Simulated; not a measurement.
Reaction: HSeF (selenohypofluorous acid, SMILES F[SeH]) → SeF (SMILES F[Se], doublet) + H (doublet) (the H-Se bond breaks)
Each species at its own B3LYP-D3(BJ)/def2-TZVP minimum.

Quantity: bond dissociation energy (electronic), in kcal/mol. Open shells are spin-unrestricted; no spin-orbit coupling. Correlated methods leave the cores frozen (noble-gas shells, and filled d and f shells in the p block). No relativity. CBS(X,Y): correlation extrapolated as X^-3, Hartree-Fock from the larger set (Q,5: extrapolated as (X+1)exp(-9√X)). A bracket is a step between two methods taken in the basis named. Double hybrids freeze cores in their MP2 part. Where a partner has so few electrons that a lower coupled-cluster level is exact, that level stands in.

CCSD(T)/CBS(cc-pVQZ,cc-pV5Z) + [CCSDT(Q) - CCSD(T)]/cc-pVTZ + [CCSDTQ - CCSDT(Q)]/cc-pVDZ gives 79.9 kcal/mol.

Task: How far off this value is PBE/def2-TZVPD, in which direction, and which of these levels come nearer: r2SCAN/def2-TZVPD, PBE0/def2-TZVPD, B2PLYP/def2-TZVPD, CCSD(T)/CBS(cc-pVQZ,cc-pV5Z)?

Result: PBE gives 77.1 kcal/mol, 2.8 kcal/mol below it. Differences of the others: r2SCAN/def2-TZVPD -1.8; PBE0/def2-TZVPD -2.8; B2PLYP/def2-TZVPD -3.0; CCSD(T)/CBS(cc-pVQZ,cc-pV5Z) 0.1 kcal/mol. Nearer than PBE: r2SCAN/def2-TZVPD, CCSD(T)/CBS(cc-pVQZ,cc-pV5Z).
